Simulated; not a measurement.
Values are calculated unless marked as measured or tabulated.
All-electron atom: Ho III in [Xe] 4f11. Code: a radial shooting solver on a logarithmic mesh with Libxc functionals. Model: Dirac Kohn-Sham, B86b exchange with PBE correlation, spin-unpolarised, spherical densities, point nucleus; open shells are shared between the two j in proportion to 2j + 1.

Unscreened Slater integrals over Kohn-Sham orbitals (eV). Large and small components are both included. Empty in this configuration: 6s1/2.

integral,value
"F0(4f7/2,4f7/2)",30.331
"F2(4f7/2,4f7/2)",13.945
"F4(4f7/2,4f7/2)",8.6633
"F6(4f7/2,4f7/2)",6.2091
"F0(4f7/2,4f5/2)",30.628
"F2(4f7/2,4f5/2)",14.103
"F4(4f7/2,4f5/2)",8.7649
"G2(4f7/2,4f5/2)",14.068
"G4(4f7/2,4f5/2)",8.7441
"G6(4f7/2,4f5/2)",6.2684
"F0(4f7/2,5p3/2)",19.023
"F2(4f7/2,5p3/2)",6.4502
"G2(4f7/2,5p3/2)",3.5336
"G4(4f7/2,5p3/2)",2.6659
"F0(4f7/2,5p1/2)",20.126
"G4(4f7/2,5p1/2)",3.0897
"F0(4f7/2,6s1/2)",9.4837
"G3(4f7/2,6s1/2)",0.41767
"F0(4f5/2,4f5/2)",30.930
"F2(4f5/2,4f5/2)",14.266
"F4(4f5/2,4f5/2)",8.8707
"F0(4f5/2,5p3/2)",19.104
"F2(4f5/2,5p3/2)",6.3957
"G2(4f5/2,5p3/2)",3.4346
"G4(4f5/2,5p3/2)",2.6034
"F0(4f5/2,5p1/2)",20.219
"G2(4f5/2,5p1/2)",4.0357
"F0(4f5/2,6s1/2)",9.4976
"G3(4f5/2,6s1/2)",0.40240
"F0(5p3/2,5p3/2)",15.900
"F2(5p3/2,5p3/2)",8.5326
"F0(5p3/2,5p1/2)",16.438
"G2(5p3/2,5p1/2)",8.7109
"F0(5p3/2,6s1/2)",8.9770
"G1(5p3/2,6s1/2)",0.85146
"F0(5p1/2,5p1/2)",17.052
"F0(5p1/2,6s1/2)",9.0545
"G1(5p1/2,6s1/2)",0.69766
"F0(6s1/2,6s1/2)",7.3158

Cost: the run behind this took 0.24 s (wall time) on one thread of Arm Neoverse N1. The host was shared with other jobs, which can slow a run.
